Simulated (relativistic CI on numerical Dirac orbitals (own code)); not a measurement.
# Line list: Electric-dipole lines, Lr³⁺

Calculated at this level of theory: Dirac-Coulomb-Breit CI, orbitals from a KLI potential per configuration, QED by a radiative potential, valence Slater integrals scaled by 0.85, P86 correlation estimate, and configurations built on the next ion tied to the tabulated ionisation energy (semi-empirical) (own radial code, finite nucleus).

Configurations in the expansion (outside the closed core [Xe] 4f14 5d10 6s2): 5f14 6p6, 5f13 6p6 6d, 5f13 6p6 7s, 5f13 6p6 7p, 5f13 6p6 7d, 5f13 6p6 8s, 5f13 6p6 6f, 5f13 6p6 7f, 5f12 6p6 6d2, 5f14 6p5 6d, 5f13 6p6 5g, 5f14 6p5 6f, 5f12 6p6 6d 7s, 5f12 6p6 6f2, 5f14 6p4 6d2, 5f13 6p6 8p, 5f12 6p6 7s2, 5f14 6p5 7s, 5f13 6p6 8d, 5f12 6p6 6d 6f, 5f12 6p6 5g2, 5f13 6p5 6d2, 5f13 6p6 8f, 5f12 6p6 6d 7p. Levels of other configurations are missing.

| λ vac (nm) | Lower | Upper | A (s⁻¹) | E lower (eV) | E upper (eV) |
| --- | --- | --- | --- | --- | --- |
| 71.773 | 5f13 6p6 6d 3H°_5 [3] | 5f13 6p6 6f 1I_6 [97] | 1.92e+09 | 12.3263 | 29.6008 |
| 74.724 | 5f13 6p6 6d 3H°_6 [8] | 5f13 6p6 6f 3I_7 [100] | 3.39e+09 | 13.0545 | 29.6468 |
| 77.221 | 5f13 6p6 6d 3F°_4 [11] | 5f13 6p6 6f 3G_5 [111] | 1.93e+09 | 13.7258 | 29.7815 |
| 77.880 | 5f13 6p6 6d 3G°_5 [13] | 5f13 6p6 6f 3H_6 [109] | 1.78e+09 | 13.8476 | 29.7675 |
| 128.30 | 5f13 6p6 7p 3G_3 [28] | 5f13 6p6 7d 3H°_4 [190] | 2.03e+09 | 21.3512 | 31.0151 |
| 128.81 | 5f13 6p6 7p 3G_4 [27] | 5f13 6p6 7d 3H°_5 [51] | 2.15e+09 | 18.8353 | 28.4607 |
| 140.89 | 5f13 6p6 7s 3F°_4 [5] | 5f13 6p6 7p 3G_5 [30] | 1.36e+09 | 12.6957 | 21.4959 |
| 141.20 | 5f13 6p6 7s 1F°_3 [6] | 5f13 6p6 7p 3F_4 [33] | 7.50e+08 | 12.9529 | 21.7338 |
| 142.21 | 5f13 6p6 7s 3F°_3 [17] | 5f13 6p6 7p 3G_4 [35] | 1.50e+09 | 15.3911 | 24.1094 |
| 142.59 | 5f13 6p6 7s 1F°_3 [6] | 5f13 6p6 7p 1F_3 [32] | 6.08e+08 | 12.9529 | 21.6482 |
| 144.50 | 5f13 6p6 7s 1F°_3 [6] | 5f13 6p6 7p 1D_2 [31] | 1.06e+09 | 12.9529 | 21.5334 |
| 146.88 | 5f13 6p6 6d 3H°_6 [8] | 5f13 6p6 7p 3G_5 [30] | 7.71e+08 | 13.0545 | 21.4959 |
| 171.19 | 5f13 6p6 7p 3G_5 [30] | 5f13 6p6 7d 3H°_6 [58] | 1.74e+09 | 21.4959 | 28.7386 |
| 171.48 | 5f13 6p6 7p 3G_4 [35] | 5f13 6p6 7d 3H°_5 [220] | 1.73e+09 | 24.1094 | 31.3398 |
| 172.30 | 5f13 6p6 7p 3F_3 [37] | 5f13 6p6 7d 3G°_4 [232] | 1.20e+09 | 24.2830 | 31.4790 |
| 172.74 | 5f13 6p6 7p 3F_4 [33] | 5f13 6p6 7d 3G°_5 [68] | 1.15e+09 | 21.7338 | 28.9114 |
| 196.12 | 5f13 6p6 7p 3G_5 [30] | 5f13 6p6 8s 3F°_4 [41] | 7.17e+08 | 21.4959 | 27.8177 |
| 199.49 | 5f13 6p6 6d 3D°_3 [4] | 5f13 6p6 7p 3G_4 [27] | 2.21e+08 | 12.6203 | 18.8353 |
| 203.65 | 5f13 6p6 7s 3F°_4 [5] | 5f13 6p6 7p 3D_3 [26] | 5.45e+08 | 12.6957 | 18.7838 |
| 212.75 | 5f13 6p6 6d 3G°_4 [7] | 5f13 6p6 7p 3G_4 [27] | 2.66e+08 | 13.0077 | 18.8353 |

Terms are leading LS components. Brackets give the number of a level in order of energy, since labels repeat. The list gives strong lines, with weight on those to low levels, without configurations that were not tied to measured data, without lines whose two gauges differ by over a factor of 2.5, among the lowest 300 of 5388 levels, so that lines to higher ones, which can be the strongest, are missing, and without lines across small gaps between configurations, and without 7 lines that miss the measured interval by over 3.5 %, start from a term whose rates miss tabulated ones by over 60 %, have gauges far apart or, lacking measured levels, span too small a gap for the errors found; lines with a level outside our table were not tested and can miss by more. Levels whose partners in the same complex of configurations lie outside the list can be far off, and so can their lines. Rates are taken at the computed energies, electric ones in the length gauge.

Configurations that consist of the next ion and one excited electron were tied to the tabulated ionisation energy; Rydberg ones are usually within 1,000 to 3,000 cm⁻¹ and the lowest ones within about 6,000 (9,000 in d shells), while levels on excited terms of the next ion carry the error of that term, and the other configurations can be misplaced by 10,000 cm⁻¹ or more. Rates follow the energies as ν³ (E1, M1) or ν⁵ (E2), so rates, branching and lifetimes can be off by large factors. The fine structure of a lone outer electron comes out too small, for d and f at times inverted, and misplaced configurations move strength between like terms.

LS names give the leading component of a level, which can be under half, so a name can repeat, a term be missing and a line seem to break the LS rules.

The run behind this took 16 s (wall time) on one thread (processor not recorded).
